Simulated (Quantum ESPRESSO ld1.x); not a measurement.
Values are calculated unless marked as measured or tabulated.
Species: Cf+. Configuration: [Rn] 5f10 7s1.

Level of theory: scalar-relativistic Kohn-Sham, PW86 exchange with PBE correlation, spin-unpolarised, spherical densities, point nucleus (ld1.x of Quantum ESPRESSO 7.5).

Energy parts (eV):
part                      energy
total                  -896506.2
kinetic                1089086.7
electron-nucleus      -2300966.5
Hartree                 329811.3
exchange-correlation    -14437.7

Orbitals (lengths in bohr, moments of r in powers of bohr; r(max) is where P^2 peaks):
orbital  occ.  eigenvalue (eV)   <1/r>  r(max)
1s          2          -135860   139.0  0.0072
2s          2         -26038.5   32.76   0.044
2p          6         -21069.0   26.21   0.038
3s          2         -6709.70   11.98   0.124
3p          6         -5351.77   10.17   0.129
3d         10         -4297.12   9.354   0.105
4s          2         -1776.19   5.242   0.276
4p          6         -1334.38   4.521   0.298
4d         10         -932.526   4.080   0.301
4f         14         -521.324   3.741   0.259
5s          2         -408.785   2.407   0.562
5p          6         -268.878   2.050   0.628
5d         10         -133.132   1.719   0.703
6s          2         -62.6511   1.018    1.18
6p          6         -30.6119  0.7770    1.44
5f         10         -10.6317   1.135   0.872
7s          1          -9.5208  0.3495    3.11

The highest occupied level is 7s at -9.521 eV. For comparison, the ionisation energy in NIST's Atomic Spectra Database is 12.0 eV (semi-empirical). In exact Kohn-Sham theory the highest level is minus the ionisation energy, but local and semilocal functionals leave it too shallow, through self-interaction and a potential that decays too fast; potentials with the right tail come closer. The density falls to 0.001 e/bohr^3 at r = 4.42 bohr.

Beside tabulated values, note that spin-unpolarised runs miss the spin-polarisation part of the exchange energy of open shells, and scalar-relativistic runs lack spin-orbit coupling.

Time and hardware: the calculation behind this needed 1.6 s of wall time on one thread (processor not recorded).
